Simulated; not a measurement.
Species: the thorium ion Th2+. Configuration: [Rn] 5f1 6d1.

Calculated with a radial shooting solver on a logarithmic mesh with Libxc functionals: non-relativistic Kohn-Sham, PBEsol, spin-polarised, spherical densities, point nucleus; open shells are filled with parallel spins first (spin-orbit coupling, left out, can overturn this in heavy ions); relativity is left out, which matters for an element this heavy.

Energy parts (eV):
part                       energy
total                  -662817.87
kinetic                 662668.91
electron-nucleus      -1571669.59
Hartree                 257461.32
exchange-correlation    -11278.50

Orbitals (lengths in bohr, moments of r in powers of bohr):
orbital  occ.  eigenvalue (eV)      <r^2>       <r^4>   <1/r>
1s up       1        -95944.54  0.0003774   3.585e-07   89.43
1s down     1        -95944.55  0.0003774   3.585e-07   89.43
2s up       1        -16564.60   0.005806  0.00005633   21.18
2s down     1        -16564.58   0.005806  0.00005633   21.18
2p up       3        -16013.91   0.004265  0.00003496   21.23
2p down     3        -16013.90   0.004265  0.00003496   21.23
3s up       1        -4145.268    0.03513    0.001827   8.319
3s down     1        -4145.154    0.03513    0.001827   8.319
3p up       3        -3877.167    0.03208    0.001589   8.284
3p down     3        -3877.063    0.03208    0.001589   8.284
3d up       5        -3375.943    0.02433    0.001020   8.232
3d down     5        -3375.860    0.02433    0.001020   8.232
4s up       1        -1035.927     0.1596     0.03616   3.746
4s down     1        -1035.869     0.1596     0.03615   3.746
4p up       3        -913.4261     0.1606     0.03744   3.668
4p down     3        -913.3640     0.1606     0.03743   3.668
4d up       5        -685.3355     0.1607     0.03964   3.514
4d down     5        -685.2617     0.1607     0.03963   3.514
4f up       7        -370.5187     0.1549     0.04287   3.265
4f down     7        -370.4137     0.1549     0.04284   3.265
5s up       1        -232.3518     0.6902      0.6675   1.717
5s down     1        -231.8854     0.6894      0.6659   1.718
5p up       3        -186.0008     0.7592      0.8229   1.626
5p down     3        -185.5002     0.7581      0.8206   1.627
5d up       5        -105.7585     0.9720       1.427   1.420
5d down     5        -105.1791     0.9700       1.421   1.422
5f up       1         -19.1074      2.501       12.66  0.9192
5f down     0         -18.3447      2.483       12.51  0.9225
6s up       1         -45.8269      3.427       16.75  0.7345
6s down     1         -44.9973      3.419       16.67  0.7355
6p up       3         -32.9980      4.326       27.36  0.6505
6p down     3         -32.1408      4.316       27.29  0.6516
6d up       1         -14.9701      8.434       112.3  0.4636
6d down     0         -14.1044      8.529       115.3  0.4618

The highest occupied level is 6d up at -14.970 eV. The configuration is held as typed, so some empty levels lie below it. Virial ratio -V/T = 2.00022. Spin moment in Bohr magnetons: 2. The electron density at the nucleus is 5.255e+05 e/bohr^3. For comparison, the ionisation energy in NIST's Atomic Spectra Database is 18.32 eV (semi-empirical). In exact Kohn-Sham theory the highest level is minus the ionisation energy, but local and semilocal functionals leave it too shallow, through self-interaction and a potential that decays too fast; potentials with the right tail come closer. The density falls to 0.001 e/bohr^3 at r = 4.09 bohr. The spin density at the nucleus is -0.9906 e/bohr^3 (1s -0.0016, 2s -0.0537, 3s -0.1231, 4s 0.0453, 5s -0.6471, 6s -0.2103).

The run behind this needed 0.29 s of wall time on one thread (processor not recorded).
